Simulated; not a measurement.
Valence configurations of Th+ (all share [Rn]). All-electron calculation, non-relativistic Kohn-Sham, PBE, spin-polarised, spherical densities, point nucleus; open shells are filled with parallel spins first (spin-orbit coupling, left out, can overturn this in heavy ions); relativity is left out, which matters for an element this heavy. Program: a radial shooting solver on a logarithmic mesh with Libxc functionals. Energies are relative to 6d1 7s2; eigenvalues in eV for spin up.

valence          E (eV)  moment (Bohr magnetons)    e(5f)    e(6d)   e(7p)    e(7s)
5f1 6d1 7s1      -7.596                        3  -12.772   -9.256       -   -8.059
5f1 7s2          -5.619                        1  -14.907        -       -   -8.622
6d2.5 7s0.5      -3.952                        3        -   -9.720       -   -7.966
5f0.5 6d0.5 7s2  -3.080                        1  -16.642  -11.027       -   -8.865
6d2 7s1          -3.020                        3        -  -10.451       -   -8.481
6d2 7p1          -0.297                        3        -  -11.086  -6.181        -
6d1 7s2           0.000                        1        -  -11.685       -   -9.086
6d1.5 7s0.5 7p1   0.843                        3        -  -11.774  -6.578   -9.402
6d1 7s1 7p1       2.074                        3        -  -12.438  -6.963   -9.887
7s2 7p1           5.806                        1        -        -  -7.426  -10.449

NIST lists [Rn] 6d1 7s2 as the ground configuration; this level of theory puts 5f1 6d1 7s1 lower, by 7.596 eV. The energies are those of spherical high-spin densities, not of single terms. Relativity is left out, which favours d and f over s occupation in heavy atoms.

Run times: 10 timed runs behind this needed 0.24 to 0.27 s of wall time each (median 0.25 s), on one thread (processor not recorded).
